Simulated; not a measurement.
Values are calculated unless marked as measured or tabulated.
Neutral oganesson, 118 electrons, occupied as [Rn] 5f14 6d10 7s2 7p6 (a chosen configuration; the ground configuration is not known).

Code: a radial shooting solver on a logarithmic mesh with Libxc functionals. Model: scalar-relativistic Kohn-Sham, PBE, spin-unpolarised, spherical densities, finite nucleus; Fermi nuclear charge, rms radius 6.14 fm (estimated from 0.836 A^(1/3) + 0.57 fm).

Energy parts (hartree):
total: -54157.1532
kinetic: 75574.4539
electron-nucleus: -147804.6111
Hartree: 18829.2594
exchange-correlation: -756.2554

Orbitals (lengths in bohr, moments of r in powers of bohr; <r^-3> diverges for s and p1/2; r(max) is where P^2 peaks):
orbital  occ.  eigenvalue (hartree)  <r^-3>       <r>      <r^4>    r(max)
1s          2             -8183.804       -  0.008801  4.362e-08  0.004488
2s          2             -1713.506       -   0.03707  5.092e-06   0.03068
2p          6             -1232.497  151000   0.03876  7.048e-06   0.02960
3s          2             -465.7255       -   0.09761  0.0001844   0.08998
3p          6             -338.3948   40700    0.1092  0.0003032    0.1006
3d         10             -269.7669    3268    0.1015  0.0002504   0.08394
4s          2             -137.1903       -    0.2081   0.003416    0.2001
4p          6             -96.10248   12100    0.2385   0.006019    0.2291
4d         10             -70.06738   922.7    0.2469   0.007369    0.2324
4f         14             -47.01771   216.4    0.2330   0.006471    0.1949
5s          2             -37.95822       -    0.4069    0.04734    0.3962
5p          6             -24.09003    3602    0.4780    0.09173    0.4618
5d         10             -14.39893   247.7    0.5352     0.1515    0.5062
5f         14              -5.69295   45.67    0.6110     0.2935    0.5453
6s          2              -8.14826       -    0.8025     0.7074    0.7669
6p          6              -4.11511   835.8     1.000      1.754    0.9350
6d         10              -1.32646   41.28     1.299      5.592     1.147
7s          2              -1.02043       -     1.791      18.73     1.615
7p          6              -0.26144   93.26     2.696      111.4     2.264

The highest occupied level is 7p at -7.114 eV. The density falls to 0.001 e/bohr^3 at r = 4.78 bohr.

Timing: the run behind this needed 0.22 s on one thread (processor not recorded).
